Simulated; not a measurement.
The same substitution along the group B, Al, Ga, In.

Calculated with an electronic-structure code (gas phase, PBE0-D4/def2-TZVP geometries, no zero-point term in ΔE). CCSD(T)/CBS adds triple-zeta CCSD(T) − MP2 to the extrapolated MP2 energy (def2 sets, frozen cores). This one scheme is used for every species. DFT in def2-TZVPP. B3LYP here is the variant with VWN-RPA as its local correlation; programs differ in this. def2 core potentials past Kr. For Ga, In outer-core shells are correlated without core-valence functions, which leaves a few kJ/mol of doubt a bond. Scalar relativity is left out up to krypton. Each species was taken in one conformer, which may not be the lowest.

```
                                                              reaction  PBE-D4 (eV)  MP2/CBS(def2) (eV)  B3LYP-D4 (eV)  CCSD/CBS(def2) (eV)  CCSD(T)/CBS(def2) (eV)
                 `C#CB(Cl)Cl` + `C[SiH2]SS` → `C#CSS[SiH2]C` + `ClBCl`         0.70                0.75           0.75                 0.81                    0.78
`C#[C][Al]([Cl])[Cl]` + `C[SiH2]SS` → `C#CSS[SiH2]C` + `[Cl][AlH][Cl]`         0.76                0.93           0.87                 1.02                    0.98
`C#[C][Ga]([Cl])[Cl]` + `C[SiH2]SS` → `C#CSS[SiH2]C` + `[Cl][GaH][Cl]`         0.44                0.65           0.54                 0.73                    0.70
`C#[C][In]([Cl])[Cl]` + `C[SiH2]SS` → `C#CSS[SiH2]C` + `[Cl][InH][Cl]`         0.27                0.53           0.37                 0.60                    0.57
```

Largest T1 diagnostic: 0.013, for `C#[C][In]([Cl])[Cl]`.

Wall times of runs on species here (4 to 12 atoms): PBE-D4/def2-TZVPP single point (10 runs), 0.8 to 4.4 s each on 2 to 4 threads, plus one NVIDIA H100 GPU for one of the runs; PBE0-D4/def2-TZVP vibrational analysis (9 runs), 11 s to 3.6 min each on 2 to 4 threads. They ran on various AMD EPYC, Arm Neoverse and Intel Xeon processors (where recorded). Some hosts and some GPUs were shared with other jobs. The program was a development build.
